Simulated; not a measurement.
Results of a calculation; reference values are marked as such.
Mc, configuration [Rn] 5f14 6d10 7s2 7p3 (a chosen configuration; the ground configuration is not known). Level of theory: scalar-relativistic Kohn-Sham, LDA (Slater exchange, Perdew-Wang correlation), spin-polarised, spherical densities, finite nucleus; open shells are filled with parallel spins first (spin-orbit coupling, left out, can overturn this in heavy ions); Fermi nuclear charge, rms radius 6.1 fm (estimated from 0.836 A^(1/3) + 0.57 fm) (a radial shooting solver on a logarithmic mesh with Libxc functionals).

X-ray form factor f0, the Fourier transform of the density (f0(0) = 115):

sin(theta)/lambda (1/angstrom),f0 (electrons)
0.05,113.343
0.1,109.180
0.15,103.920
0.2,98.433
0.25,93.064
0.3,87.956
0.4,78.758
0.5,70.958
0.6,64.369
0.8,53.917
1,46.086
1.25,38.908
1.5,33.666
2,25.919

The calculation behind this needed 0.59 s on one thread (processor not recorded).
